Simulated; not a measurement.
All-electron atom: Gd2+ in [Kr] 4d10 4f8 5s1 5p6 5d1 (not the ground configuration).

All-electron calculation, scalar-relativistic Kohn-Sham, r2SCAN, spin-polarised, spherical densities, finite nucleus; open shells are filled with parallel spins first (spin-orbit coupling, left out, can overturn this in heavy ions); meta-GGA in the generalised Kohn-Sham scheme; Fermi nuclear charge, rms radius 5.1569 fm. Program: a radial shooting solver on a logarithmic mesh with Libxc functionals.

Energy parts (hartree):
total: -11269.5789
kinetic: 12099.8655
electron-nucleus: -27465.7648
Hartree: 4345.5938
exchange-correlation: -249.2733

Orbitals (lengths in bohr, moments of r in powers of bohr):
orbital,occ.,eigenvalue (hartree),<1/r>
1s up,1,-1844.157,71.64
1s down,1,-1844.153,71.64
2s up,1,-305.5885,16.64
2s down,1,-305.5852,16.64
2p up,3,-271.8680,15.52
2p down,3,-271.8640,15.52
3s up,1,-68.32729,6.114
3s down,1,-68.22435,6.120
3p up,3,-57.82517,5.740
3p down,3,-57.72160,5.747
3d up,5,-43.95159,5.438
3d down,5,-43.86949,5.444
4s up,1,-14.29228,2.560
4s down,1,-14.04237,2.559
4p up,3,-10.82087,2.353
4p down,3,-10.56986,2.353
4d up,5,-6.00105,2.070
4d down,5,-5.74463,2.070
5s up,1,-2.43030,0.9918
5s down,0,-2.22985,0.9620
5p up,3,-1.58003,0.8441
5p down,3,-1.42388,0.8108
4f up,7,-0.81406,1.497
5d up,1,-0.57803,0.5611
4f down,1,-0.56915,1.456
5d down,0,-0.48381,0.5276

The highest occupied level is 4f down at -15.487 eV. The configuration is held as typed, so some empty levels lie below it. Spin moment in Bohr magnetons: 8. The density falls to 0.001 e/bohr^3 at r = 3.69 bohr. Summed over all electrons, <r^2> = 42.18 bohr^2, which gives a Langevin (diamagnetic) susceptibility term of -33.4 x 10^-6 cm^3/mol. The spin density at the nucleus is 291.7 e/bohr^3 (1s 1.5, 2s 0.0, 3s -15.8, 4s 3.7, 5s 302.2). The electron density at the nucleus is 6.576e+05 e/bohr^3 (large components only).

The run behind this took 0.22 s of wall time on one thread of Arm Neoverse V2. The host was shared, so the time is rough.
